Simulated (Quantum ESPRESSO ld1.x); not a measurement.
The numbers below are computed, except where a source is named.
Species: the protactinium ion Pa62+. Configuration: [Ar] 3d10 4s1.

Level of theory: scalar-relativistic Kohn-Sham, LDA (Slater exchange, VWN5 correlation), spin-polarised, spherical densities, point nucleus; open shells are filled with parallel spins first (ld1.x of Quantum ESPRESSO 7.5).

Energy parts (eV):
part                      energy
total                  -649388.2
kinetic                 774551.8
electron-nucleus      -1516058.3
Hartree                 100268.6
exchange-correlation     -8150.2

Orbitals (lengths in bohr, moments of r in powers of bohr):
orbital  occ.  eigenvalue (eV)      <r^2>
1s up       1          -116853  0.0002696
1s down     1          -116851  0.0002696
2s up       1         -24836.3   0.004018
2s down     1         -24835.0   0.004018
2p up       3         -21344.9   0.003568
2p down     3         -21343.7   0.003568
3s up       1         -8883.41    0.02486
3s down     1         -8881.43    0.02484
3p up       3         -7899.60    0.02618
3p down     3         -7897.44    0.02615
3d up       5         -7077.73    0.02139
3d down     5         -7075.85    0.02137
4s up       1         -4443.37    0.09387
4s down     0         -4430.58    0.09374

The highest occupied level is 4s up at -4443.4 eV. Spin moment in Bohr magnetons: 1. For comparison, the ionisation energy in NIST's Atomic Spectra Database is 4454 eV (semi-empirical). In exact Kohn-Sham theory the highest level is minus the ionisation energy, but local and semilocal functionals leave it too shallow, through self-interaction and a potential that decays too fast; potentials with the right tail come closer. Summed over all electrons, <r^2> = 0.5444 bohr^2, which gives a Langevin (diamagnetic) susceptibility term of -0.431 x 10^-6 cm^3/mol. The density falls to 0.001 e/bohr^3 at r = 0.68 bohr.

Beside tabulated values, note that scalar-relativistic runs lack spin-orbit coupling.

Time and hardware: the run behind this took 0.67 s (wall time) on one thread (processor not recorded).
